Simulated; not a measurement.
Reactions of FH3SiTe (`F[SiH2][TeH]`).

Calculated with an electronic-structure code (gas phase, PBE0-D4/def2-TZVP geometries, no zero-point term in ΔE). CCSD(T)/CBS is the MP2 limit (def2-TZVPP, def2-QZVPP) plus CCSD(T) − MP2 in def2-TZVPP, frozen cores. This one scheme is used for every species. Functionals use def2-TZVPP. Elements past krypton have def2 core potentials. For Ge, Se, Te outer-core shells are correlated without core-valence functions, which leaves a few kJ/mol of doubt a bond. Scalar relativity is left out up to krypton. Each species was taken in one conformer, which may not be the lowest.

```
                                                                       reaction  CCSD(T)/CBS(def2) (kcal/mol)
                               `F[SiH2][TeH]` + H₂Se → `[SeH][SiH2][TeH]` + H–F                          14.9
                                               `F[SiH2][TeH]` → `F[SiH]` + H₂Te                             ?
              `F[SiH2][TeH]` + `N[CH2][GeH3]` → `N[SiH2][TeH]` + `F[CH2][GeH3]`                          23.8
`F[SiH2][TeH]` + `CN([SiH3])[SiH](O)O` → `CN([SiH2]F)[SiH](O)O` + `[SiH3][TeH]`                             ?
                         `F[SiH2][TeH]` + `B[SiH2]O` → `B[SiH2]O[SiH2]F` + H₂Te                             ?
          `F[SiH2][TeH]` + `FCO[SiH2][SeH]` → `[SeH][SiH2][TeH]` + `FCO[SiH2]F`                          -3.0
                  `F[SiH2][TeH]` + `C=N[SiH2]C` → `C=N[SiH2][TeH]` + `C[SiH2]F`                          -3.8
    `F[SiH2][TeH]` + `O[SiH2]N[SiH](O)O` → `O[SiH](O)N[SiH2]F` + `O[SiH2][TeH]`                          -0.5
         `F[SiH2][TeH]` + `C=[CH][AlH][NH2]` → `[NH2][AlH][SiH2][TeH]` + `C=CF`                          45.7
              `F[SiH2][TeH]` + `O[SiH2]C(F)F` → `O[SiH2]C(F)[TeH]` + `F[SiH2]F`                         -31.3
```

Question: Fill in the missing values. (An estimate is asked.)

Answer: The calculation gave: `F[SiH2][TeH]` → `F[SiH]` + H₂Te: +63.3 kcal/mol; `F[SiH2][TeH]` + `CN([SiH3])[SiH](O)O` → `CN([SiH2]F)[SiH](O)O` + `[SiH3][TeH]`: -5.9 kcal/mol; `F[SiH2][TeH]` + `B[SiH2]O` → `B[SiH2]O[SiH2]F` + H₂Te: -17.2 kcal/mol.

Largest T1 diagnostic: 0.015, for `F[SiH]`.

Wall-clock times of runs on species here (2 to 15 atoms): PBE0-D4/def2-TZVPP single point (28 runs), 0.15 to 15 s each on 2 to 4 threads, plus one NVIDIA H100 GPU for 4 of the runs; MP2/def2-QZVPP single point (23 runs), 4.1 to 23 s each on 2 to 4 threads, plus one NVIDIA H100 GPU for 4 of the runs; PBE0-D4/def2-TZVP relaxation (28 runs), 0.76 to 83 s each on 2 to 4 threads, plus one NVIDIA H100 GPU for 4 of the runs; PBE0-D4/def2-TZVP vibrational analysis (18 runs), 1.2 s to 2.6 min each on 2 to 4 threads. They ran on various AMD EPYC, Arm Neoverse and Intel Xeon processors (where recorded). Some hosts and some GPUs were shared, so the times are rough. The program was a development build.
